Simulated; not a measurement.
Basis sets compared for trans-[Mn(NH3)2(acac)2]2+ (C10H20MnN2O4²⁺). Charge 2, multiplicity 4. Geometry r2SCAN-D4/def2-SVP. The program on 2 threads of AMD EPYC 7R13 on a shared host and a share (18 GiB) of an NVIDIA H100 80GB HBM3; times are rough, and most runs start from earlier orbitals.

```tsv
atom	x (Å)	y (Å)	z (Å)
C1	-0.3423	-2.8598	-0.0858
C2	0.0294	-4.1068	-0.8052
C3	-1.1270	-2.8727	1.0784
C4	-1.5875	-1.7010	1.6991
C5	-2.5241	-1.7298	2.8535
C6	0.3395	2.8593	0.0834
C7	-0.0296	4.1055	0.8055
C8	1.1224	2.8727	-1.0817
C9	1.5861	1.7009	-1.7005
C10	2.5234	1.7311	-2.8543
Mn11	0.0001	-0.0002	0.0001
N12	-1.5111	0.3965	-1.3124
N13	1.5112	-0.3962	1.3128
O14	0.1007	-1.7616	-0.6210
O15	-1.2403	-0.5133	1.3009
O16	-0.1006	1.7606	0.6203
O17	1.2415	0.5132	-1.3012
H18	-1.3857	1.2860	-1.8094
H19	-2.4111	0.4450	-0.8209
H20	-1.5763	-0.3432	-2.0213
H21	1.3922	-1.2913	1.8013
H22	1.5674	0.3377	2.0284
H23	2.4131	-0.4323	0.8239
H24	-0.4005	-4.9989	-0.3349
H25	-0.3017	-4.0401	-1.8549
H26	1.1288	-4.1967	-0.8387
H27	-1.4626	-3.8347	1.4687
H28	-2.8046	-2.7522	3.1325
H29	-3.4282	-1.1478	2.6086
H30	-2.0601	-1.2214	3.7158
H31	0.3573	5.0018	0.3068
H32	-1.1269	4.1690	0.8958
H33	0.3578	4.0592	1.8373
H34	1.4550	3.8350	-1.4741
H35	2.7937	2.7544	-3.1403
H36	2.0667	1.2107	-3.7132
H37	3.4338	1.1614	-2.6035
```

Single mean-field runs in def2-TZVP are fitted with def2-universal-jkfit. Another isomer (quartet) lies 0.07 eV lower at PBE0-D4/def2-TZVP; other spin states weren't run for this one.

| level | functions | energy (Eh) | HOMO (eV) | LUMO (eV) | wall time |
| --- | --- | --- | --- | --- | --- |
| PBE-D4/def2-SVP | 355 | -1952.2596 | -13.08 | -12.21 | 9 s |
| PBE0-D4/def2-SVP | 355 | -1952.2751 | -14.33 | -11.16 | 10 s |

Q: Estimate the rows for PBE-D4/def2-TZVP (with forces), PBE0-D4/def2-TZVP.

A: 
```json
{"level": "PBE-D4/def2-TZVP (with forces)", "functions": "661", "energy (Eh)": "-1953.3099", "HOMO (eV)": "-13.05", "LUMO (eV)": "-12.14", "wall time": "15 s"}
{"level": "PBE0-D4/def2-TZVP", "functions": "661", "energy (Eh)": "-1953.3181", "HOMO (eV)": "-14.28", "LUMO (eV)": "-10.96", "wall time": "10 s"}
```
